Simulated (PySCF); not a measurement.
Excitations are Tamm–Dancoff values on a coarser integration grid. The basis has no diffuse functions, so Rydberg states are missing or too high.

Cartesian coordinates (Å):
SMILES: C=CC(=C)O
```xyz
11

C      1.7759     0.0732     0.3438
C      0.6520    -0.5028    -0.0692
C     -0.6716     0.1265    -0.0608
C     -1.7878    -0.5613    -0.2911
O     -0.7426     1.4545     0.2351
H      1.8019     1.0714     0.7656
H      2.7200    -0.4513     0.3013
H      0.6726    -1.5187    -0.4453
H     -2.7517    -0.0740    -0.2747
H     -1.7388    -1.6235    -0.4754
H      0.1014     1.8715     0.0355
```
Charge 0, multiplicity 1.

Predict the S1 excitation (TDA), brightest of the four lowest singlets (TDA), T1 excitation (TDA), total energy and dipole moment from M06-2X/def2-TZVP (PySCF).


| Property | Value |
|---|---|
| S1 excitation (TDA) | 6.00 eV |
| brightest of the four lowest singlets (TDA) | 6.00 eV |
| T1 excitation (TDA) | 3.56 eV |
| total energy | -231.2014 Ha |
| dipole moment | 0.356 e·Å |
